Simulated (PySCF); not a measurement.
**TDDFT excited states: C6H16Sn2**

Cyclo-(Me2SnCH2)2, C6H16Sn2.
Bonds: Sn1–C2, Sn1–C3, Sn1–C4, Sn1–C8, C4–Sn5, Sn5–C6, Sn5–C7, Sn5–C8. Hydrogens: H9, H10, H11 on C2; H12, H13, H14 on C3; H15, H16 on C4; H17, H18, H19 on C6; H20, H21, H22 on C7; H23, H24 on C8.

Theory: PySCF, TDDFT wB97X-D/def2-SVPD, vertical, gas phase, core orbitals frozen in the response, def2 core potentials past Kr. Isolated species at its PBE0-D3(BJ)/def2-SVP geometry (one conformer only). Spin–orbit coupling is left out.

Task: Predict the UV-vis stick spectrum at this level.

Result: 

| state | E (eV) | E (kJ/mol) | λ (nm) | f | \|μ\| (D) | main configurations (H = HOMO, L = LUMO) |
| --- | --- | --- | --- | --- | --- | --- |
| S1 | 6.03 | 581 | 205.8 | 0.0000 | 0.03 | H→L+2 (68%), H-1→L (20%) |
| S2 | 6.25 | 603 | 198.3 | 0.377 | 3.99 | H→L (88%) |
| S3 | 6.63 | 640 | 187.0 | 0.0000 | 0.02 | H→L+3 (82%), H→L+8 (13%) |
| S4 | 6.77 | 653 | 183.2 | 0.0000 | 0.04 | H-1→L (71%), H→L+2 (17%) |
| S5 | 6.87 | 663 | 180.5 | 0.0000 | 0.03 | H-1→L+3 (76%), H-1→L+8 (20%) |
| S6 | 6.98 | 673 | 177.7 | 0.0001 | 0.07 | H→L+1 (81%) |
| S7 | 7.02 | 677 | 176.6 | 0.172 | 2.54 | H-1→L+2 (81%) |
| S8 | 7.09 | 684 | 174.8 | 0.033 | 1.10 | H-2→L (81%), H-1→L+1 (9%) |
| S9 | 7.20 | 695 | 172.1 | 0.0001 | 0.07 | H-2→L+2 (87%) |
| S10 | 7.30 | 704 | 169.9 | 0.279 | 3.18 | H→L+4 (89%) |

Triplets (Tamm–Dancoff): T1 5.75 eV, H→L (56%), H-1→L+2 (25%); T2 5.81 eV, H→L+2 (62%), H-1→L (20%); T3 6.33 eV, H→L+3 (67%), H→L+8 (15%); T4 6.55 eV, H-1→L+2 (49%), H→L (28%).

The lowest singlet lies at 6.03 eV (206 nm, ultraviolet) and is dark (f under 0.0005); its leading configuration is HOMO→LUMO+2 (68%). The most intense listed level is S2 at 6.25 eV (198 nm, f = 0.377), 0.23 eV above S1. Löwdin shares by element: HOMO carbon 36% or more, tin 22% (atoms not listed hold the other 41%); LUMO tin 44%, carbon 9% or more (atoms not listed hold the other 47%). Of the 10 states listed, 4 reach f = 0.01 and 6 stay under 0.0005. Orbital energies (eV): HOMO-3 -9.55, HOMO-2 -9.30, HOMO-1 -8.78, HOMO -8.30, LUMO 1.49, LUMO+1 2.01, LUMO+2 2.04. Weighted by f, the mean energy of these states is 6.78 eV. The window holds the lowest 10 singlets.

Timing: the TDDFT wB97X-D/def2-SVPD run behind this (24 atoms in its input) took 2.6 min (wall time) on one thread of Arm Neoverse V2, with a peak memory of 1.8 GiB. The host was shared with other jobs, which can slow a run.
